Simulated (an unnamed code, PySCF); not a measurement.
This PySCF input computes a BLYP/def2-TZVPD energy:

```python
from pyscf import gto, scf, dft

mol = gto.M(
    atom='''
    Bi   -0.00000000   -0.00000000   -0.41843494
    Cl    0.00000000    0.00000000    2.04294704
    ''',
    basis='def2-tzvpd',
    ecp='def2-tzvp',
    charge=0,
    spin=2,
    symmetry='C2v',
    verbose=4,
)

mf = dft.UKS(mol, xc='blyp').density_fit(auxbasis='def2-universal-jkfit')
mf.grids.level = 3
mf.conv_tol = 1e-9
mf.max_cycle = 100
mf.max_memory = 1500
mf.kernel()
if not mf.converged:
    mf = mf.newton()
    mf.kernel(mf.make_rdm1())
mf.analyze()
```

Question: Write the same calculation for the unnamed code and say what it gives.

Answer: 
Unnamed-code input:
```yaml
crystal:
  periodic: [false, false, false]
  atoms:
    - {symbol: Bi, position_ang: [-0.00000000, -0.00000000, -0.41843494]}
    - {symbol: Cl, position_ang: [0.00000000, 0.00000000, 2.04294704]}
basis:
  gaussian:
    orbitals: def2-TZVPD
hamiltonian:
  xc: {name: BLYP}
magnetization: {spin_polarized: true, initial_magnetization: 2}
output: {forces: true}
```
It gives -674.84946 Eh, and PySCF -674.84947 Eh, a difference of 0.01 mEh, from the treatment of integrals and grids.
